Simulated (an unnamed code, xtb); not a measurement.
# Two structures of BGaH2SeSn

We compare X, a singlet given by its coordinates, with Y, a singlet given by its coordinates. Both are isolated molecules in the gas phase, relaxed with B3LYP-D3(BJ)/def2-SVP.

X (Å):

```
atom    x (Å)    y (Å)    z (Å)
   B   0.7140  -0.0946   0.3421
  Ga   0.3095   0.2819  -1.8482
  Se   0.3323  -0.4537   2.2837
  Sn  -1.7041  -0.2544   0.7731
   H   1.2229  -1.0027  -0.3293
   H   1.1533   1.0211   0.0314
```

Close contacts (Å): B1–Ga2 2.26, B1–Se3 2.01, B1–Sn4 2.46, Ga2–Sn4 3.35, Se3–Sn4 2.54, B1–H5 1.24, B1–H6 1.24, Ga2–H5 2.19, Ga2–H6 2.19.

Y (Å):

```xyz
6

B    -0.0217    0.7473   -0.7357
Ga   -0.3144   -1.8844   -0.3937
Se    0.3546   -0.0486    1.2682
Sn    1.9949    1.5673   -0.0441
H    -1.0439    1.3747   -0.8491
H     0.1609   -0.1494   -1.5819
```

Close contacts (Å): B1–Ga2 2.67, B1–Se3 2.19, B1–Sn4 2.28, Ga2–Se3 2.57, Se3–Sn4 2.65, B1–H5 1.20, B1–H6 1.25, Ga2–H6 2.16.

Energies in hartree; the thermal terms are from B3LYP-D3(BJ)/def2-SVP harmonic frequencies (ideal gas, rigid rotor, one conformer each, 600 K, 1 atm) and include the zero-point energy:

```
                               X            Y
E, CCSD(T)/def2-SVP  −4562.428378  −4562.426396
    E, MP2/def2-SVP  −4562.386078  −4562.384386
  E, MP2/def2-TZVPP  −4563.249555  −4563.249288
  zero-point energy      0.022222      0.021814
       H(600 K) − E      0.040535      0.040576
       G(600 K) − E     −0.057261     −0.058453
```

Question: Correct the CCSD(T) difference for the basis set by the MP2 change, then work out ΔE, ΔE₀, ΔH and ΔG for X → Y in kJ/mol (1 Eh = 2625.50 kJ/mol) and the equilibrium ratio [Y]/[X].

Answer: 1. Differences Y − X: CCSD(T) +0.001982, MP2 in the small set +0.001692, MP2 in the large set +0.000267 Eh.
2. ΔE = +0.001982 + (+0.000267 − (+0.001692)) = +0.000557 Eh = +1.46 kJ/mol.
3. ΔE₀ = ΔE + ΔZPE = +0.000557 + (−0.000408) Eh = +0.39 kJ/mol.
4. ΔH = ΔE + (+0.000041) Eh = +1.57 kJ/mol.
5. ΔG = ΔE + (−0.001192) Eh = −1.67 kJ/mol, so ΔS = (ΔH − ΔG)/T = +5.4 J/(mol K).
6. kT = 1.9001 mEh, so K = [Y]/[X] = exp(−ΔG/kT) = exp(+0.33) ≈ 1.4.

The two are too close for this level to say which is favoured. An error of 4 kJ/mol in ΔG would change K by a factor of 2.2. Mirror images and further conformers aren't counted.

Other levels gave ΔE = +2.9 (B3LYP-D3(BJ)/def2-SVP); −14.5 (HF/def2-SVP); +4.4 (MP2/def2-SVP); +5.2 (CCSD(T)/def2-SVP) kJ/mol. The correlated steps freeze 23 core orbitals; the filled d shell of Ga and Se and Sn is correlated, in a basis made for valence electrons. Atoms past krypton carry core potentials in the def2 sets, without spin–orbit terms. Programs: unnamed code.

The unnamed code was a development build.
